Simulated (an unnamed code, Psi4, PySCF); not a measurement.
Atomisation energy: 9 cases among radicals of silicon compounds with O, N or halogens, in kcal/mol, species as SMILES. Set-up: valence correlation only; LANL2DZ with its own core potentials from Na on; non-relativistic; no dispersion term unless named; spin-orbit terms left out; six Cartesian d functions in 6-31G* and its kin unless marked 5d; atomisation electronic, to ground-state atoms; UHF or UKS for open shells; 6-311+G** with 5d, 6d on Na to Ar in the unnamed code. CBS(X,Y): correlation extrapolated as X^-3; Hartree-Fock from the larger set. First-principles rows: single points at B3LYP-D3(BJ) geometries (unnamed code).

Coupled cluster (unnamed code) is a level with limits of its own, used here on species with T1 under 0.025 (0.045 for open shells) and stable references: (a) CCSD(T)/CBS(aug-cc-pV(T+d)Z,aug-cc-pV(Q+d)Z); (b) CCSD(T)/CBS(cc-pV(T+d)Z,cc-pV(Q+d)Z).

```tsv
species	atoms	coupled cluster	difference of HF/STO-3G (unnamed code)	difference of B3LYP/LANL2DZ (unnamed code)	difference of M06-2X/6-31G* (5d) (PySCF)	difference of wB97X-D/6-311+G** (Psi4)	difference of B3LYP-D3(BJ)/def2-TZVPD (unnamed code + dftd3)	difference of wB97X-V/def2-TZVPD (unnamed code)
N[SiH]N	8	619.5 (a)	-170.7	-36.4	-20.4	-10.5	5.3	3.3
[NH][Si](O)(O)O	9	837.6 (b)	-362.0	-123.2	-35.2	-33.0	-9.1	-4.9
[Si]([SiH3])(F)(F)[SiH2]	10	772.8 (b)	-84.4	-88.1	-15.7	-26.8	-6.7	1.5
C[SiH][SiH2]Cl	10	761.6 (a)	22.1	-48.4	-9.6	-11.8	-1.5	3.2
[Si]([SiH3])(O)[SiH3]	11	793.9 (b)	-19.7	-57.4	-22.2	-16.1	-1.9	4.1
N[SiH2][N][SiH3]	11	824.0 (b)	-121.0	-60.7	-23.2	-16.8	6.7	7.6
C[SiH]O[SiH3]	11	907.4 (b)	-75.0	-60.6	-15.3	-20.9	-2.1	0.8
[SiH]([SiH](C)C)Cl	13	1067.3 (b)	11.8	-54.6	-8.7	-12.5	-0.2	3.6
[CH2][SiH]([SiH2]Cl)C	13	1052.8 (b)	16.2	-58.3	-12.4	-13.7	-0.7	3.9
```

| level | cases | mean signed difference | mean absolute difference | median absolute difference | largest absolute difference |
|---|---|---|---|---|---|
| HF/STO-3G (unnamed code) | 9 | -86.97 | 98.10 | 75.00 | 362.0 |
| B3LYP/LANL2DZ (unnamed code) | 9 | -65.30 | 65.30 | 58.30 | 123.2 |
| M06-2X/6-31G* (5d) (PySCF) | 9 | -18.08 | 18.08 | 15.70 | 35.2 |
| wB97X-D/6-311+G** (Psi4) | 9 | -18.01 | 18.01 | 16.10 | 33.0 |
| B3LYP-D3(BJ)/def2-TZVPD (unnamed code + dftd3) | 9 | -1.13 | 3.80 | 2.10 | 9.1 |
| wB97X-V/def2-TZVPD (unnamed code) | 9 | 2.57 | 3.66 | 3.60 | 7.6 |

HF/STO-3G lies above in 3 of 9 cases and within 2 kcal/mol in 0; mean signed difference -86.97 kcal/mol, mean absolute 98.10 kcal/mol (122.13 over the 7 cases of up to 11 atoms, 14.00 over the larger). These figures hold for the species listed.

How the rows were picked: cases drawn at random among the computed members of the class with clean coupled-cluster diagnostics. The batch they came from held 63 cases of this property in the class: 0 with a tabulated value, 60 with clean coupled cluster alone, 3 with neither, which enter no statistics. The levels are drawn from those run on every case listed, the commonest habits more often. No case is left out for the size of its miss. Left out are saddle points of the reference geometry, anions that the best level run finds unbound, excited spin states, species near biochemistry, 298 K rows of species without real B3LYP wavenumbers, cases with under five habitual levels, runs that failed or that the program found above a lower state of the same kind, table entries that another table contradicts, and a share of species set aside by lot.
